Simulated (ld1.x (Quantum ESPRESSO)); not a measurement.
**Tm (Z = 69): TM semilocal pseudisation with PBE, scalar-relativistic reference atom.**

thulium, norm-conserving Troullier–Martins (semilocal form), made with ld1.x (Quantum ESPRESSO) 7.5 (PBE, scalar-relativistic). Core [Kr] 4d10 5s2, reference 4f12 5p6 5d1 6s2 6p0. Waves: 6s (bound): rc 2.80 bohr; 5p (bound): rc 2.45 bohr; 5d (bound): rc 3.25 bohr; 4f (bound): rc 0.95 bohr. Local part: the f channel. Core correction: none.

(1) Tests: 4f13 5p6 5d0 6s2 6p0; 4f13 5p6 5d0 6s1 6p0; 4f13 5p6 5d0 6s0 6p0; 4f12 5p6 5d1 6s1 6p0; 4f13 5p6 5d0 6s0 6p2; 4f13 5p5 5d0 6s2 6p0; 4f13 5p6 5d0 6s1.5 6p0. Which has the largest error in its energy relative to the reference configuration, and how large is it?

A Bessel basis up to 400 Ry misses an occupied level by 0.03 Ry, so cutoffs and ghosts were not judged.

Answers

(1) 4f13 5p6 5d0 6s0 6p0, with -406 meV (all-electron minus pseudo) on +13.62 eV.

The calculation behind this needed 4.3 s (wall time) on one thread (processor not recorded).
